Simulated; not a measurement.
Isolated molecules relaxed with PBE0-D4/def2-TZVP; ΔE leaves out vibrations. CCSD(T)/CBS adds triple-zeta CCSD(T) − MP2 to the extrapolated MP2 energy (def2 sets, frozen cores). Functionals use def2-TZVPP. def2 core potentials past Kr. For Hf outer-core shells are correlated without core-valence functions, which leaves a few kJ/mol of doubt a bond. Each species was taken in one conformer, which may not be the lowest. Close contacts that the SMILES don't draw, and that count in the energies: H···B 1.34 Å in `BB[SiH2]O`.

Reaction (redistribution): `[OH][Hf]([OH])([OH])[OH]` + `BB[SiH2]C` → `[CH3][Hf]([OH])([OH])[OH]` + `BB[SiH2]O`

CCSD(T)/CBS gives +54.1 kJ/mol.

Q: Another level gave +74.2 kJ/mol. Which?
A. ωB97X-V/def2-TZVPP
B. CAM-B3LYP/def2-TZVPP
C. r2SCAN0/def2-TZVPP
D. BHLYP/def2-TZVPP

A: A. ωB97X-V 74.2, r2SCAN0 57.4, BHLYP 92.4, CAM-B3LYP 79.7 kJ/mol.

Q: What do rigid-rotor, harmonic-oscillator terms from PBE0-D4/def2-TZVP frequencies (298.15 K, 1 bar) make of the CCSD(T)/CBS value? (Estimate.)

A: The calculation gave: ΔZPE = +6.7 kJ/mol, ΔH = +57.5 kJ/mol, ΔS = -37 J/(mol·K), ΔG = +68.4 kJ/mol. Modes under 50 cm⁻¹ make the entropy rough.

Largest T1 diagnostic among the species: 0.015.

In def2-TZVPP, CCSD(T) changes the Hartree–Fock value by −77.1 kJ/mol (the triples alone add −12.7 kJ/mol) and MP2 changes it by −90.5 kJ/mol. Leaving LDA and LC-ωPBE aside and taking each functional with its dispersion term where it has one, the values, not all of them listed here, spread over 43.6 kJ/mol, from PBE-D4 to BHLYP-D4. LDA lies −28.6 kJ/mol from PBE without D4. At CCSD(T), def2-SVP lies +34.8 kJ/mol from the extrapolated value and def2-TZVPP +5.4 kJ/mol.

CCSD(T)/CBS has its own doubt, a few kJ/mol and more with outer-core shells, so smaller differences from it don't rank the levels.

Wall times of runs on species here (9 to 12 atoms): PBE-D4/def2-TZVPP single point (4 runs), 2.2 to 4 s each; PBE0-D4/def2-TZVPP single point (4 runs), 2.3 to 4.3 s each; BHLYP-D4/def2-TZVPP single point (4 runs), 2.5 to 4.4 s each; wB97X-V/def2-TZVPP single point (4 runs), 6 to 13 s each; PBE0-D4/def2-TZVP relaxation (4 runs), 35 s to 1.8 min each; CCSD(T)/def2-TZVPP single point (4 runs), 65 s to 10 min each. They ran on 2 to 4 threads of various Arm Neoverse and Intel Xeon processors. The hosts were shared with other jobs. The program was a development build.
